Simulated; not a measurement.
The numbers below are computed, except where a source is named.
Mn16+, 9 electrons, occupied as [He] 2s2 2p5 (the NIST ground configuration).

Code: a radial shooting solver on a logarithmic mesh with Libxc functionals. Model: Dirac Kohn-Sham, PBE, spin-unpolarised, spherical densities, point nucleus; open shells fill j = l - 1/2 first.

Energy parts (eV):
part                      energy
total                 -27545.232
kinetic                27949.966
electron-nucleus      -59763.635
Hartree                 5238.743
exchange-correlation    -970.306

Orbitals (lengths in bohr, moments of r in powers of bohr; <r^-3> diverges for s and p1/2):
| orbital | occ. | eigenvalue (eV) | <r^4> | <r^-3> | <r> |
|---|---|---|---|---|---|
| 1s1/2 | 2 | -7040.480 | 0.00006343 | - | 0.06081 |
| 2s1/2 | 2 | -1288.280 | 0.01265 | - | 0.2706 |
| 2p1/2 | 2 | -1192.968 | 0.009022 | - | 0.2352 |
| 2p3/2 | 3 | -1181.640 | 0.009360 | 441.3 | 0.2379 |

The highest occupied level is 2p3/2 at -1181.6 eV. The density falls to 0.001 e/bohr^3 at r = 0.90 bohr. Summed over all electrons, <r^2> = 0.5243 bohr^2, which gives a Langevin (diamagnetic) susceptibility term of -0.415 x 10^-6 cm^3/mol. For comparison, the ionisation energy in NIST's Atomic Spectra Database is 1224 eV (semi-empirical). In exact Kohn-Sham theory the highest level is minus the ionisation energy, but local and semilocal functionals leave it too shallow, through self-interaction and a potential that decays too fast; potentials with the right tail come closer.

Beside tabulated values, note that spin-unpolarised runs miss the spin-polarisation part of the exchange energy of open shells.

The run behind this took 0.05 s (wall time) on one thread of AMD EPYC 7R43. The host was shared with other jobs, which can slow a run.
